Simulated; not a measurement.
The numbers below are computed, except where a source is named.
Lr17+, configuration [Xe] 4f14 5d10 5f8 (not the ground configuration). Level of theory: Dirac Kohn-Sham, exchange-only B88, spin-unpolarised, spherical densities, finite nucleus; open shells are shared between the two j in proportion to 2j + 1; Fermi nuclear charge, rms radius 5.95 fm (estimated from 0.836 A^(1/3) + 0.57 fm) (a radial shooting solver on a logarithmic mesh with Libxc functionals).

Normalised radial functions P(r) = r R(r) (large component), r in bohr:

```
   r/bohr * 5d5/2, o 6p1/2, + 5f5/2 (the largest magnitude, 1.42, reaches the edge; | marks zero, & curves that meet)
0.0005603                             &
0.0007413                             &
0.0009808                             &o
 0.001298                             &o
 0.001717                             &o
 0.002272                             &o
 0.003006                             &o
 0.003977                             & o
 0.005263                             & o
 0.006963                             &  o
 0.009213                             &   o
  0.01219                             +*  o
  0.01613                             +*   o
  0.02134                             + *  o
  0.02824                             +   &
  0.03736                             |+o   *
  0.04943                           o |+       *
  0.06541                       o     |  +       *
  0.08654                      o      |    +     *
   0.1145                          o  |     *  +
   0.1515                         *   |    o      +
   0.1989               *             |         o   +
   0.2631              *              |   o     +
   0.3482                     o     *+|
   0.4606               &             |               *
   0.6095      +                    o |                          *
   0.8064      +                      |               o      *
    1.067             +               |           *          o
    1.412                      +      |   *          o
    1.868                           + |*   o
    2.472                             &o
     3.27                             &
```

5d5/2: eigenvalue -478.61 eV, 2 radial nodes at r = 0.136, 0.361 bohr, <r> = 0.685 bohr, 90 % of the charge inside 0.981 bohr. 6p1/2 (empty): eigenvalue -332.68 eV, 4 radial nodes at r = 0.0426, 0.128, 0.293, 0.632 bohr, <r> = 1.07 bohr, 90 % of the charge inside 1.48 bohr. 5f5/2: eigenvalue -329.51 eV, 1 radial node at r = 0.344 bohr, <r> = 0.785 bohr, 90 % of the charge inside 1.16 bohr.

Timing: the run behind this took 0.17 s (wall time) on one thread (processor not recorded).
